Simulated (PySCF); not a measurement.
Al2(mu-Br)2(Me)4 (C4H12Al2Br2), SMILES [CH3][Al]([CH3])[Br].[CH3][Al]([CH3])[Br] (of the two monomers; the molecule is their bridged dimer), neutral, multiplicity 1.

Coordinates come from a PBE-D3(BJ)/def2-SVP optimisation. The isomer is the one that the SMILES or the coordinates give; other isomers of the formula were not compared.

All values below come from PySCF with CAM-B3LYP/def2-SVP.

The molecule is in vacuum.

```
Property                                                                                                          Result
---------------------------------------------------------------------------------------------  -------------------------
total energy                                                                                         -5792.28145 hartree
point group                                                                                                          C2v
highest occupied level                                                                                          -8.91 eV
lowest empty level                                                                                               1.28 eV
orbital gap                                                                                                     10.19 eV
dipole moment                                                                                                     0.01 D
quadrupole, principal values (traceless, Buckingham form, about the centre of nuclear charge)      -5.03, 0.27, 4.77 D·Å
mean static polarisability                                                                        120.9 bohr³ (17.91 Å³)
polarisability, principal values                                                               109.9, 114.9, 137.8 bohr³
```
